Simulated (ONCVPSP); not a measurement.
## Pseudopotential generation for Rh: ONCV, PBEsol, scalar-relativistic.

- Element: rhodium
- Generator: ONCVPSP 4.0.1
- Type: optimised norm-conserving Vanderbilt (ONCV)
- Functional: PBEsol
- Relativity: scalar-relativistic
- Frozen core: [Ar] 3d10
- Valence charge: 17
- Reference configuration: 4s2 4p6 4d8 (charge +1)
- Partial waves: 4s: rc 1.40 bohr, ncon 3, nbas 7, qcut 7.3 1/bohr, local; 4p: rc 1.40 bohr, ncon 4, nbas 9, qcut 9.3 1/bohr, 1 projector; 4d: rc 2.05 bohr, ncon 4, nbas 9, qcut 6.8 1/bohr, 3 projectors, debl 2.3 Ha
- Local potential: the s channel
- Core correction: polynomial model core, fcfact 0.2

All-electron outer shells of the reference configuration (PBEsol, scalar-relativistic, ld1.x):

| shell | level (eV) | outermost node (bohr) | outermost maximum (bohr) |
| --- | --- | --- | --- |
| 4s | -90.11 | 0.47 | 0.88 |
| 4p | -58.09 | 0.47 | 0.94 |
| 4d | -13.59 | 0.46 | 1.15 |

What the tests gave:

```
Cutoffs needed             : 29 Ha and 36 Ha (the cutoffs (Ha) at which the residual kinetic energy of the hardest occupied pseudo-wave falls to 1 and 0.1 mHa per electron)
Ghost test                 : no bound ghost flagged; no localised positive-energy state flagged
Configuration tests        : 1 of 4 tests not solved or not reliable
rms error of d²Exc/dni dnj : 4.07 mHa without and 1.29 mHa with the model core
```

Generation and tests took about 3.6 s on one core of a shared server CPU.
